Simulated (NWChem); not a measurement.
|  | SMILES | formula | geometry optimised at |
|---|---|---|---|
| A | [F][Ge]([F])([SH])[F] | GeHSF3 | PBE0/def2-SVP |
| B | [F][Ti]([F])([F])[SH] | TiHSF3 | PBE0/def2-SVP |
| C | C=C[SiH3] | C2H6Si | PBE0/def2-SVP |
| D | C[O][MgH] | CH4MgO | B3LYP/6-31G* (spherical d) |

Q: Rank by vertical ionisation energy (ΔSCF), lowest first, as NWChem gives it at PBE/def2-SVP. Flexible species stand in one conformer each, which need not be the lowest.

A: D (9.09 eV), C (10.01 eV), B (10.43 eV), A (11.09 eV)
